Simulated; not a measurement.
Relaxation of ScH (multiplicity 3). Method: PBE/def2-TZVP, unrestricted.

Input:
```yaml
crystal:
  periodic: [false, false, false]
  atoms:
    - { symbol: Sc, position_ang: [-0.0364, -0.0088, -0.996] }
    - { symbol: H, position_ang: [0.0364, 0.0088, 0.996] }
basis:
  gaussian: { orbitals: def2-TZVP }
hamiltonian:
  xc: pbe
magnetization:
  spin_polarized: true
  initial_magnetization: 2
relax:
  f_tol: 0.004
  max_steps: 150
  escape_saddle: false
```

Output:

```
[...]
integrals: 0.01 GiB planned
492 factors; their error is unknown
mean field: 0.14 GiB planned
mean field evaluation 1: about -20700.5619 eV, gradient 3.1e1 eV
mean field evaluation 2: about -20689.0379 eV, gradient 5.4e1 eV
mean field evaluation 4: about -20706.4367 eV, gradient 5.9e0 eV
mean field evaluation 8: about -20706.7819 eV, gradient 9.4e-2 eV
mean field evaluation 16: about -20706.9344 eV, gradient 3.5e0 eV
mean field evaluation 32: about -20705.8073 eV, gradient 2.7e-2 eV
mean field evaluation 64: about -20705.6715 eV, gradient 7.5e0 eV
mean field evaluation 96: about -20705.8070 eV, gradient 3.9e-1 eV
mean field evaluation 128: about -20705.7692 eV, gradient 6.6e-1 eV
mean field -20706.99883933 eV, -760.9681716374 hartree, gradient 8.5e-6 eV, S^2 2.002622; 15 other end points of the search recorded, 0 dependent functions left out
the calculation of the forces begins
reference -20706.99888078 eV, -760.9681731608 hartree; 12, 10 occupied and 39, 41 virtual orbitals, 492 factors
relax step   1: F+E_penalty+E_count = -20706.99883933 eV  Δ(F+E_penalty+E_count) = +0.000e0 eV  max|allowed force component| = 9.065e-1 eV/Å  Δτ_max = 0.0000 Å  (433 SCF iters, accepted)
these checks for a lower state are left out or cut short: starts, cluster_reference, orbital_swaps, neighbouring_geometries, increment
integrals: 0.01 GiB planned
492 factors; their error is unknown
mean field: 0.14 GiB planned
mean field evaluation 160: about -20706.8712 eV, gradient 4.0e-5 eV
mean field -20706.87124705 eV, -760.9634827077 hartree, gradient 9.0e-6 eV, S^2 2.002360; 0 other end points of the search recorded, 0 dependent functions left out
the calculation of the forces begins
reference -20706.87128683 eV, -760.9634841695 hartree; 12, 10 occupied and 39, 41 virtual orbitals, 492 factors
relax step   2: F+E_penalty+E_count = -20706.87124705 eV  Δ(F+E_penalty+E_count) = +1.276e-1 eV  max|allowed force component| = 2.251e0 eV/Å  Δτ_max = 0.1779 Å  (41 SCF iters, rejected (line search))
these checks for a lower state are left out or cut short: starts, cluster_reference, orbital_swaps, neighbouring_geometries, increment
integrals: 0.01 GiB planned
492 factors; their error is unknown
mean field: 0.14 GiB planned
mean field -20707.07275041 eV, -760.9708878197 hartree, gradient 4.1e-6 eV, S^2 2.002492; 0 other end points of the search recorded, 0 dependent functions left out
the calculation of the forces begins
reference -20707.07279122 eV, -760.9708893191 hartree; 12, 10 occupied and 39, 41 virtual orbitals, 492 factors
relax step   3: F+E_penalty+E_count = -20707.07275041 eV  Δ(F+E_penalty+E_count) = -7.391e-2 eV  max|allowed force component| = 1.663e-1 eV/Å  Δτ_max = 0.0867 Å  (37 SCF iters, accepted)
these checks for a lower state are left out or cut short: starts, cluster_reference, orbital_swaps, neighbouring_geometries, increment
integrals: 0.01 GiB planned
492 factors; their error is unknown
mean field: 0.14 GiB planned
mean field -20707.07445938 eV, -760.9709506231 hartree, gradient 5.8e-6 eV, S^2 2.002508; 0 other end points of the search recorded, 0 dependent functions left out
the calculation of the forces begins
reference -20707.07450031 eV, -760.9709521271 hartree; 12, 10 occupied and 39, 41 virtual orbitals, 492 factors
relax step   4: F+E_penalty+E_count = -20707.07445938 eV  Δ(F+E_penalty+E_count) = -1.709e-3 eV  max|allowed force component| = 1.811e-3 eV/Å  Δτ_max = 0.0105 Å  (36 SCF iters, accepted)
integrals: 0.01 GiB planned
492 factors; their error is unknown
mean field: 0.14 GiB planned
mean field evaluation 192: about -20707.0745 eV, gradient 8.0e-6 eV
mean field evaluation 224: about -20705.8439 eV, gradient 1.9e-2 eV
mean field evaluation 256: about -20706.7200 eV, gradient 4.1e0 eV
mean field evaluation 288: about -20705.9540 eV, gradient 9.2e-3 eV
mean field evaluation 320: about -20706.4383 eV, gradient 2.3e0 eV
mean field evaluation 352: about -20706.9502 eV, gradient 1.9e0 eV
mean field -20707.07445938 eV, -760.9709506231 hartree, gradient 8.0e-6 eV, S^2 2.002508; 17 other end points of the search recorded, 0 dependent functions left out
the calculation of the forces begins
reference -20707.07450031 eV, -760.9709521271 hartree; 12, 10 occupied and 39, 41 virtual orbitals, 492 factors
Total energy: -20707.07450031 eV, -760.9709521271 hartree
Atom 0 at    -0.033617    -0.008127    -0.919856 Å, force     0.000066     0.000016     0.001811 eV/Å
Atom 1 at     0.033617     0.008127     0.919856 Å, force    -0.000066    -0.000016    -0.001811 eV/Å
Dipole moment:    -0.023841    -0.005764    -0.652354 e Å
```

Vibrations at the relaxed geometry, end of the output:

```
the calculation of the forces begins
reference -20707.07447176 eV, -760.9709510778 hartree; 12, 10 occupied and 39, 41 virtual orbitals, 492 factors
these checks for a lower state are left out or cut short: stability, starts, cluster_reference, orbital_swaps, neighbouring_geometries, increment
integrals: 0.01 GiB planned
492 factors; their error is unknown
mean field: 0.14 GiB planned
mean field -20707.07443974 eV, -760.9709499012 hartree, gradient 1.1e-6 eV, S^2 2.002506; 0 other end points of the search recorded, 0 dependent functions left out
the calculation of the forces begins
reference -20707.07448065 eV, -760.9709514047 hartree; 12, 10 occupied and 39, 41 virtual orbitals, 492 factors
Total energy: -20707.07450031 eV, -760.9709521271 hartree
Atom 0 at    -0.033617    -0.008127    -0.919856 Å, force     0.000066     0.000016     0.001812 eV/Å
Atom 1 at     0.033617     0.008127     0.919856 Å, force    -0.000066    -0.000016    -0.001812 eV/Å
Dipole moment:    -0.023841    -0.005764    -0.652354 e Å
Vibrations: 1458.64 cm⁻¹, zero-point energy 0.090424 eV
```

Outcome: the intended bonds are there; minimum. At this level the state lies 6.61 kJ/mol above the end found at multiplicity 1, which is a broken-symmetry solution (<S²> = 0.72), not a pure singlet. For the triplet, <S²> = 2.00. Bonds are judged by distance (1.2 times the sum of covalent radii, 1.32 for bridging hydrogen, 1.5 where pieces are held stiffly; atoms across a flat four-ring of two O, N, S or halogen bridges, and doubly bridged s-block atoms, are not joined).
